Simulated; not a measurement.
Values are calculated unless marked as measured or tabulated.
Numerical settings for neutral protactinium, [Rn] 5f2 6d1 7s2. Code: a radial shooting solver on a logarithmic mesh with Libxc functionals. Model: scalar-relativistic Kohn-Sham, PBE, spin-polarised, spherical densities, point nucleus; open shells are filled with parallel spins first (spin-orbit coupling, left out, can overturn this in heavy ions). The defaults (mesh step 0.008 in ln r, mesh end at 40 bohr or more with all orbitals vanishing there, Anderson mixing 0.5 over 9 steps, residual threshold near 1e-9 with the energy settled to 1e-9 hartree or 1e-11 of itself, here a cap of 71 iterations) give E = -27205.942 hartree and 6d at -2.683 eV in 15 iterations. Run on one thread of a shared host, so times are rough (Intel(R) Xeon(R) Platinum 8488C): 0.39 s of CPU time, 0.39 s wall, 15 iterations on 2728 mesh points. Changes against that run (0 stands for a change within the tolerance of the run):

[
 {"setting": "mesh step in ln r 0.05", "iterations": "15", "converged": "yes", "E (mhartree)": "+0.571", "e(6d) (meV)": "-0.0144", "CPU (s)": "0.08"},
 {"setting": "mesh step in ln r 0.02", "iterations": "15", "converged": "yes", "E (mhartree)": "+0.00173", "e(6d) (meV)": "0", "CPU (s)": "0.17"},
 {"setting": "mesh step in ln r 0.2", "iterations": "4", "converged": "no", "E (mhartree)": "diverged", "e(6d) (meV)": "-", "CPU (s)": "0.01"},
 {"setting": "mesh end (bohr) 12", "iterations": "15", "converged": "yes", "E (mhartree)": "+0.402", "e(6d) (meV)": "+30.4", "CPU (s)": "0.37"},
 {"setting": "mesh end (bohr) 1", "iterations": "14", "converged": "level above zero", "E (mhartree)": "+5.89e+05", "e(6d) (meV)": "+1.28e+06", "CPU (s)": "0.34"},
 {"setting": "residual threshold 0.1", "iterations": "10", "converged": "yes", "E (mhartree)": "0", "e(6d) (meV)": "-0.0163", "CPU (s)": "0.3"},
 {"setting": "residual threshold 1e-05", "iterations": "10", "converged": "yes", "E (mhartree)": "0", "e(6d) (meV)": "-0.0163", "CPU (s)": "0.33"},
 {"setting": "mixing 1", "iterations": "13", "converged": "yes", "E (mhartree)": "0", "e(6d) (meV)": "0", "CPU (s)": "0.36"},
 {"setting": "linear mixing, mixing 0.5", "iterations": "30", "converged": "yes", "E (mhartree)": "0", "e(6d) (meV)": "0", "CPU (s)": "0.64"},
 {"setting": "linear mixing, mixing 0.05", "iterations": "71", "converged": "no", "E (mhartree)": "-34", "e(6d) (meV)": "-59.4", "CPU (s)": "1.8"},
 {"setting": "mixing history 3", "iterations": "16", "converged": "yes", "E (mhartree)": "0", "e(6d) (meV)": "0", "CPU (s)": "0.4"},
 {"setting": "iteration cap 8", "iterations": "8", "converged": "no", "E (mhartree)": "0", "e(6d) (meV)": "+0.329", "CPU (s)": "0.24"}
]

Settled on a wrong energy, with an occupied level pushed above zero by the early mesh end: mesh end (bohr) 1 (+589 hartree). Apart from these: no run marked as converged misses the energy by more than 1 mhartree. A mesh that ends early acts as a hard wall.
